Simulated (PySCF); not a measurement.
Problem. What does the PBE0-D3(BJ)/def2-SVP structure of Cu(py)Me (`[CH3][Cu]<-[n]1ccccc1`) look like in three dimensions? (Singlet state.)

Solution. 
```
atom  x, y, z in Å
Cu1    0.0160   -0.0005   -1.8736
N2    -0.0005   -0.0009    0.0708
C3     0.0413    1.1505    0.7558
C4     0.0330    1.1942    2.1447
C5    -0.0214   -0.0034    2.8539
C6    -0.0654   -1.1996    2.1423
C7    -0.0532   -1.1531    0.7531
H8     0.0825    2.0659    0.1602
H9     0.0695    2.1571    2.6571
H10   -0.0294   -0.0039    3.9464
H11   -0.1083   -2.1637    2.6519
H12   -0.0867   -2.0678    0.1559
C13    0.0222   -0.0012   -3.7806
H14   -1.0021    0.0554   -4.1912
H15    0.4837   -0.9187   -4.1877
H16    0.5844    0.8558   -4.1927
```

Any rigid rotation of these coordinates is as good. Atoms count from 1 in this order. All 4 C–C bonds measure 1.390 to 1.393 Å. The 8 heavy atoms lie in one plane (0.002 Å rms). Cu1 (copper bonded to C and N) is linear (angle 179.7°). N2 (nitrogen bonded to 2 C and Cu) is planar (angles 120.7°, 120.6° and 118.7°, sum 360.0°, 0.00 Å off the plane of its three neighbours).

Bonds between heavy atoms (Å): Cu1–N2 1.945, Cu1–C13 1.907, N2–C3 1.340, N2–C7 1.340, C3–C4 1.390, C4–C5 1.393, C5–C6 1.393, C6–C7 1.390.

Method: PBE0-D3(BJ)/def2-SVP geometry optimisation, gas phase (PySCF).

Point group: Cs (every atom within 0.08 Å of its image). PBE0-D3(BJ)/def2-SVP frequencies: not computed here. Torsions: Cu1–N2–C3–C4 180°, Cu1–N2–C7–C6 180°, N2–C3–C4–C5 0°, C3–C4–C5–C6 0°, C4–C5–C6–C7 0°.

Cost: the PBE0-D3(BJ)/def2-SVP geometry optimisation behind this (16 atoms in its input) took 3.3 min of wall time on one thread of Arm Neoverse V1, with a peak memory of 0.73 GiB. The host was shared, so the time is rough.
